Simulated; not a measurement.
Species: Ta II. Configuration: [Xe] 4f14 5d3 6s0.75 6d0.25 (fractional occupations, a model configuration). Calculated with a radial shooting solver on a logarithmic mesh with Libxc functionals: scalar-relativistic Kohn-Sham, XLYP, spin-polarised, spherical densities, finite nucleus; open shells are filled with parallel spins first (spin-orbit coupling, left out, can overturn this in heavy ions); Fermi nuclear charge, rms radius 5.3507 fm.

Unscreened Slater integrals over Kohn-Sham orbitals (cm^-1). They are taken over the spin-up orbitals. Empty in this configuration: 6p.

\begin{tabular}{lr}
integral & value \\ \hline
F0(6d,6d) & 26260 \\
F2(6d,6d) & 13939 \\
F4(6d,6d) & 9307.4 \\
F0(6d,5d) & 34341 \\
F2(6d,5d) & 6194.7 \\
F4(6d,5d) & 2624.9 \\
G0(6d,5d) & 1781.1 \\
G2(6d,5d) & 2077.6 \\
G4(6d,5d) & 1613.9 \\
F0(6d,6s) & 33119 \\
G2(6d,6s) & 2462.5 \\
F0(6d,4f) & 36362 \\
F2(6d,4f) & 2132.1 \\
F4(6d,4f) & 873.01 \\
G1(6d,4f) & 721.11 \\
G3(6d,4f) & 636.89 \\
G5(6d,4f) & 497.85 \\
F0(6d,6p) & 32027 \\
F2(6d,6p) & 11705 \\
G1(6d,6p) & 8568.6 \\
G3(6d,6p) & 5599.4 \\
F0(5d,5d) & 96294 \\
F2(5d,5d) & 48759 \\
F4(5d,5d) & 31678 \\
F0(5d,6s) & 75294 \\
G2(5d,6s) & 23744 \\
F0(5d,4f) & 126590 \\
F2(5d,4f) & 27177 \\
F4(5d,4f) & 12537 \\
G1(5d,4f) & 11105 \\
G3(5d,4f) & 9211.3 \\
G5(5d,4f) & 7060.6 \\
F0(5d,6p) & 61064 \\
F2(5d,6p) & 22001 \\
G1(5d,6p) & 13758 \\
G3(5d,6p) & 10240 \\
F0(6s,6s) & 66089 \\
F0(6s,4f) & 86558 \\
G3(6s,4f) & 2768.7 \\
F0(6s,6p) & 56421 \\
G1(6s,6p) & 33866 \\
F0(4f,4f) & 317340 \\
F2(4f,4f) & 151600 \\
F4(4f,4f) & 95277 \\
F6(4f,4f) & 68593 \\
F0(4f,6p) & 67232 \\
F2(4f,6p) & 6823.9 \\
G2(4f,6p) & 1756.8 \\
G4(4f,6p) & 1579.0 \\
F0(6p,6p) & 50522 \\
F2(6p,6p) & 27267 \\
\end{tabular}

Derived for the open shells (J is the average intra-shell exchange parameter used in DFT+U). 5d: Racah B = F2/49 - 5 F4/441 = 635.9 cm^-1, C = 35 F4/441 = 2514 cm^-1, C/B = 3.95, F4/F2 = 0.650, J = (F2 + F4)/14 = 5746 cm^-1. 6d: Racah B = F2/49 - 5 F4/441 = 178.9 cm^-1, C = 35 F4/441 = 738.7 cm^-1, C/B = 4.13, F4/F2 = 0.668, J = (F2 + F4)/14 = 1660 cm^-1.

Timing: the calculation behind this took 0.39 s of wall time on one thread (processor not recorded).
